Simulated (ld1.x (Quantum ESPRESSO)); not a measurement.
**Pseudopotential generation for francium: TM, LDA (PZ), scalar-relativistic.**

ld1.x (Quantum ESPRESSO) 7.5 was run on this input:

```
&input
   title='Fr', zed=87., rel=1, dft='PZ', iswitch=3,
   config='[Rn] 6d0 7s1 7p0',
   nld=3, rlderiv=4.55, eminld=-4.0, emaxld=5.0, deld=0.02
 /
 &inputp
   pseudotype=2, tm=.true., lloc=1,
   nlcc=.false.,
   file_pseudopw='Fr.UPF', file_wfcaegen='ae.wfc', file_wfcncgen='nc.wfc', file_beta='beta', file_chi='chi'
 /
3
6S  1  0   2.00   0.00  2.95  2.95  0.0
6D  3  2   0.00   0.00  4.20  4.20  0.0
6P  2  1   6.00   0.00  2.25  2.25  0.0
 &test
   configts(1)='6s2 6p6 6d0 7s1 7p0'
 /
```

Command:

```bash
ld1.x < Fr.in > Fr.out
```

Output (shortened: banner, matrices, multipoles, cross overlaps and the repeated all-electron block are left out):

```
Program LD1 v.7.5
     --------------------------- All-electron run ----------------------------

     Fr
     scalar relativistic calculation

     atomic number is 87.00
     dft =PZ   lsd =0 sic =0 latt =0  beta=0.20 tr2=1.0E-14
     Exchange-correlation= PZ
                           (   1   1   0   0   0   0   0)
     mesh =1287 r(mesh) = 100.39294 a.u. xmin = -7.00 dx = 0.01250
     1 Ry =  13.60569312 eV, c = 137.03599908

     n l     nl                  e(Ry)          e(Ha)          e(eV)
     1 0     1S 1( 2.00)     -7448.5835     -3724.2918   -101343.1413
     2 0     2S 1( 2.00)     -1362.7170      -681.3585    -18540.7087
     2 1     2P 1( 6.00)     -1151.8511      -575.9255    -15671.7321
     3 0     3S 1( 2.00)      -336.1155      -168.0577     -4573.0839
     3 1     3P 1( 6.00)      -276.7225      -138.3612     -3765.0009
     4 0     4S 1( 2.00)       -81.2566       -40.6283     -1105.5526
     4 1     4P 1( 6.00)       -61.8218       -30.9109      -841.1278
     3 2     3D 1(10.00)      -220.7834      -110.3917     -3003.9111
     5 0     5S 1( 2.00)       -16.3112        -8.1556      -221.9256
     5 1     5P 1( 6.00)       -10.5517        -5.2759      -143.5634
     4 2     4D 1(10.00)       -40.8033       -20.4017      -555.1575
     6 0     6S 1( 2.00)        -2.1091        -1.0545       -28.6953
     5 2     5D 1(10.00)        -4.2407        -2.1203       -57.6974
     4 3     4F 1(14.00)       -17.9704        -8.9852      -244.4993
     6 1     6P 1( 6.00)        -0.9071        -0.4535       -12.3411
     6 2     6D 1( 0.00)        -0.0230        -0.0115        -0.3136
     7 0     7S 1( 1.00)        -0.1717        -0.0859        -2.3363
     7 1     7P 1( 0.00)        -0.0478        -0.0239        -0.6504

     final scf error:  2.8E-15 reached in  26 iterations

     Etot =  -48492.206655 Ry,  -24246.103328 Ha, -659770.082607 eV

     Ekin =   55862.171013 Ry,   27931.085507 Ha,  760043.555992 eV
     Encl = -121872.787472 Ry,  -60936.393736 Ha,-1658163.746392 eV
     Eh   =   18349.328891 Ry,    9174.664445 Ha,  249655.337902 eV
     Exc  =    -830.919087 Ry,    -415.459544 Ha,  -11305.230109 eV

     normalization and overlap integrals

     s(1S/1S) =  1.000000  <r> =   0.0148  <r2> =    0.0003  r(max) =   0.0090
     s(2S/2S) =  1.000000  <r> =   0.0622  <r2> =    0.0046  r(max) =   0.0528
     s(2P/2P) =  1.000000  <r> =   0.0572  <r2> =    0.0040  r(max) =   0.0443
     s(3S/3S) =  1.000000  <r> =   0.1605  <r2> =    0.0295  r(max) =   0.1491
     s(3P/3P) =  1.000000  <r> =   0.1636  <r2> =    0.0311  r(max) =   0.1491
     s(4S/4S) =  1.000000  <r> =   0.3503  <r2> =    0.1384  r(max) =   0.3317
     s(4P/4P) =  1.000000  <r> =   0.3754  <r2> =    0.1600  r(max) =   0.3531
     s(3D/3D) =  1.000000  <r> =   0.1484  <r2> =    0.0258  r(max) =   0.1220
     s(5S/5S) =  1.000000  <r> =   0.7491  <r2> =    0.6276  r(max) =   0.7023
     s(5P/5P) =  1.000000  <r> =   0.8473  <r2> =    0.8070  r(max) =   0.7859
     s(4D/4D) =  1.000000  <r> =   0.3916  <r2> =    0.1766  r(max) =   0.3576
     s(6S/6S) =  1.000000  <r> =   1.7578  <r2> =    3.4669  r(max) =   1.5826
     s(5D/5D) =  1.000000  <r> =   1.0347  <r2> =    1.2230  r(max) =   0.9131
     s(4F/4F) =  1.000000  <r> =   0.3972  <r2> =    0.1864  r(max) =   0.3156
     s(6P/6P) =  1.000000  <r> =   2.2604  <r2> =    5.8109  r(max) =   1.9330
     s(6D/6D) =  1.000000  <r> =   6.5690  <r2> =   54.6863  r(max) =   4.3562
     s(7S/7S) =  1.000000  <r> =   5.3821  <r2> =   32.9705  r(max) =   4.5226
     s(7P/7P) =  1.000000  <r> =   8.1932  <r2> =   76.8715  r(max) =   6.8318

     ------------------------ End of All-electron run ------------------------

     --------------------- Generating NC pseudopotential ---------------------

      Generating local pot.: lloc=1, matching radius rcloc =   2.2500

      Wfc   6S  rcut= 2.957  Using Troullier-Martins method

      Wfc   6D  rcut= 4.196  Using Troullier-Martins method

     ------------------- End of pseudopotential generation -------------------

     Computing logarithmic derivative in   4.55107

       Warning: n=3, l=1 expected 1 nodes, found 0
       Setting wfc to zero for this iteration
       (This warning will only be printed once per wavefunction)

     Computing logarithmic derivative in   4.55107
     Computing the partial wave expansion
     R is outside the sphere for l=    0 j= 0.00
       no projector for channel:   1
     R is outside the sphere for l=    2 j= 0.00

     ---------------------- Testing the pseudopotential ----------------------

     Fr
     scalar relativistic calculation

     atomic number is 87.00   valence charge is  9.00
     dft =PZ   lsd =0 sic =0 latt =0  beta=0.20 tr2=1.0E-14
     mesh =1287 r(mesh) = 100.39294 xmin = -7.00 dx = 0.01250

     n l     nl             e AE (Ry)        e PS (Ry)    De AE-PS (Ry)
     1 0     6S   1( 2.00)       -2.10907       -2.10907       -0.00000
     2 1     6P   1( 6.00)       -0.90706       -0.90706        0.00000
     3 2     6D   1( 0.00)       -0.02305       -0.02305       -0.00000
     2 0     7S   1( 1.00)       -0.17172       -0.18620        0.01448  !
     3 1     7P   1( 0.00)       -0.04780       -0.04780        0.00000

     eps = 8.1E-15  iter = 13

     Etot =  -48492.206655 Ry,  -24246.103328 Ha, -659770.082607 eV
     Etotps =   -38.938376 Ry,     -19.469188 Ha,    -529.783597 eV

     Ekin =       8.576399 Ry,       4.288199 Ha,     116.687853 eV
     Encl =     -71.132145 Ry,     -35.566073 Ha,    -967.802137 eV
     Ehrt =      30.852208 Ry,      15.426104 Ha,     419.765671 eV
     Ecxc =      -5.767776 Ry,      -2.883888 Ha,     -78.474589 eV
     Epseu=      -1.467062 Ry,      -0.733531 Ha,     -19.960394 eV

     ---------------------- End of pseudopotential test ----------------------
```

Generation and configuration tests took about 2.6 s on one core of a shared server CPU.
